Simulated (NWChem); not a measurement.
|  | SMILES | formula | geometry optimised at |
|---|---|---|---|
| A | FC1=C(F)CC1 | C4H4F2 | PBE0/def2-SVP |
| B | [F][Ti]([F])([F])[I] | TiIF3 | PBE-D3(BJ)/def2-SVP |
| C | C#C[Si@@H](Cl)C=O | C3H3ClOSi | PBE0/def2-SVP |
| D | [NH2][W](=[O])([OH])=[S] | WNH3SO2 | PBE0/def2-SVP |

Question: Rank by dipole moment, lowest first, as NWChem gives it at LDA (Slater exchange, PW92)/def2-SVP; def2 core potentials past Kr. Flexible species stand in one conformer each, which need not be the lowest.

Answer: B (0.35 D), C (1.52 D), A (1.89 D), D (3.66 D)
